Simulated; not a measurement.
All-electron atom: the americium ion Am4+ in [Hg] 5f5 6p5.75 6d0.25 (fractional occupations, a model configuration).

Method: Dirac Kohn-Sham, PBE, spin-unpolarised, spherical densities, finite nucleus; open shells are shared between the two j in proportion to 2j + 1; Fermi nuclear charge, rms radius 5.9048 fm; computed with a radial shooting solver on a logarithmic mesh with Libxc functionals.

Energy parts (hartree):
total: -30492.9280
kinetic: 37957.0423
electron-nucleus: -79118.9948
Hartree: 11175.5971
exchange-correlation: -506.5726

Orbitals (lengths in bohr, moments of r in powers of bohr; r(max) is where P^2 peaks):
orbital     occ.  eigenvalue (hartree)       <r^4>    r(max)      <r^2>
1s1/2          2             -4598.168   1.653e-07  0.007664  0.0002392
2s1/2          2             -870.7460  0.00002204   0.04622   0.003502
2p1/2          2             -841.6880  0.00001244   0.03266   0.002392
2p3/2          4             -676.5367  0.00002484   0.04199   0.003553
3s1/2          2             -223.3087   0.0007824    0.1307    0.02267
3p1/2          2             -209.8275   0.0006580    0.1206    0.02027
3p3/2          4             -171.4551    0.001088    0.1391    0.02635
3d3/2          4             -149.9449   0.0006824    0.1067    0.01969
3d5/2          6             -142.3004   0.0007864    0.1115    0.02130
4s1/2          2             -59.17097     0.01561    0.2903     0.1044
4p1/2          2             -52.98656     0.01573    0.2858     0.1036
4p3/2          4             -42.81921     0.02472    0.3212     0.1303
4d3/2          4             -32.94026     0.02544    0.3084     0.1286
4d5/2          6             -31.08959     0.02876    0.3184     0.1370
4f5/2          6             -18.08908     0.02896    0.2688     0.1281
4f7/2          8             -17.59338     0.03072    0.2731     0.1321
5s1/2          2             -14.57001      0.2695    0.5980     0.4390
5p1/2          2             -12.09951      0.3178    0.6129     0.4727
5p3/2          4              -9.59260      0.5023    0.6849     0.5940
5d3/2          4              -5.94939      0.8092    0.7332     0.7349
5d5/2          6              -5.57283      0.9250    0.7563     0.7851
5f5/2    2.14286              -1.68080       4.933    0.9275      1.631
5f7/2    2.85714              -1.62974       5.397    0.9445      1.703
6s1/2          2              -3.38987       5.844     1.253      2.035
6p1/2    1.91667              -2.63495       8.732     1.353      2.463
6p3/2    3.83333              -2.18313       14.48     1.534      3.175
6d3/2        0.1              -1.28209       43.39     1.921      5.391
6d5/2       0.15              -1.23721       49.21     1.989      5.752

The highest occupied level is 6d5/2 at -33.666 eV. The density falls to 0.001 e/bohr^3 at r = 3.40 bohr.

Cost: the run behind this took 0.28 s on one thread (processor not recorded).
